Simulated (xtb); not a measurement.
Cl2Pb (SMILES [Cl][Pb][Cl]), singlet, geometry from GFN2-xTB (such geometries of metal compounds can be far from the true shape). It was not relaxed again with GFN0-xTB, so the frequencies and zero-point energy below are not taken at that method's own minimum and are approximate.

The xtb input:
```
$ xtb mol.xyz --gfn 0 --hess --json

# file mol.xyz
3

Pb     0.00765115    -0.01117216     0.46344358
Cl     1.26191218     1.44651416    -1.10463352
Cl    -1.29881774    -1.39262489    -1.13080023
```

Question: What is the computed HOMO-LUMO gap (GFN0-xTB in xtb)?

Answer: 4.18 eV

Question: What is the computed harmonic frequencies (imaginary ones negative) (GFN0-xTB)?

Answer: 82, 218, 282 cm⁻¹

Question: Predict the total energy from GFN0-xTB.

Answer: -11.053998 Ha

Question: Give the partial charges in atom order at the level GFN0-xTB.

Answer: Pb1 0.44, Cl2 -0.22, Cl3 -0.22

Question: What is the computed zero-point energy (GFN0-xTB)?

Answer: 0.8 kcal/mol
